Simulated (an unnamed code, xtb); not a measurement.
One start relaxed at several levels (xtb for GFN2-xTB, else the unnamed code in def2-TZVP with def2 ECPs; correlated levels with the program's default frozen cores; the unnamed code runs restricted): [SnCl3]+ (intended: SMILES [Cl][Sn+]([Cl])[Cl]), every atom displaced at random, sigma 0.10 A.

```xyz
4

Sn     0.0536    -0.0249     0.0246
Cl     0.0453     1.3009    -1.8733
Cl     1.6287     0.2410     1.6586
Cl    -1.7275    -1.5172     0.1902
```
Charge +1, spin multiplicity 1.

MP2 started from a stationary point reached with B3LYP (VWN5)/def2-TZVP with def2 ECPs. Bonds are judged by distance (1.2 times the sum of covalent radii, 1.32 for bridging hydrogen, 1.5 where pieces are held stiffly; atoms across a flat four-ring of two O, N, S or halogen bridges, and doubly bridged s-block atoms, are not joined).

```json
[
 {"level": "GFN2-xTB", "first stationary point": "minimum", "lowering from it (kcal/mol)": "0.0", "final structure": "same bonds", "point group": "D3h", "Cl–Sn bonds (Å)": "2.280", "lowest mode (cm⁻¹)": "71", "rough cost (core-s, shared machine)": "-"},
 {"level": "PBE", "first stationary point": "minimum", "lowering from it (kcal/mol)": "0.0", "final structure": "same bonds", "point group": "D3h", "Cl–Sn bonds (Å)": "2.255", "lowest mode (cm⁻¹)": "98", "rough cost (core-s, shared machine)": "100"},
 {"level": "B3LYP (VWN5)", "first stationary point": "minimum", "lowering from it (kcal/mol)": "0.0", "final structure": "same bonds", "point group": "D3h", "Cl–Sn bonds (Å)": "2.252", "lowest mode (cm⁻¹)": "101", "rough cost (core-s, shared machine)": "300"},
 {"level": "MP2", "first stationary point": "minimum", "lowering from it (kcal/mol)": "0.0", "final structure": "same bonds", "point group": "D3h", "Cl–Sn bonds (Å)": "…", "lowest mode (cm⁻¹)": "…", "rough cost (core-s, shared machine)": "300 (from a pre-relaxed start)"}
]
```

Question: Estimate the withheld MP2 entries.

Answer: 
- MP2, Cl–Sn bonds (Å): 2.218
- MP2, lowest mode (cm⁻¹): 106
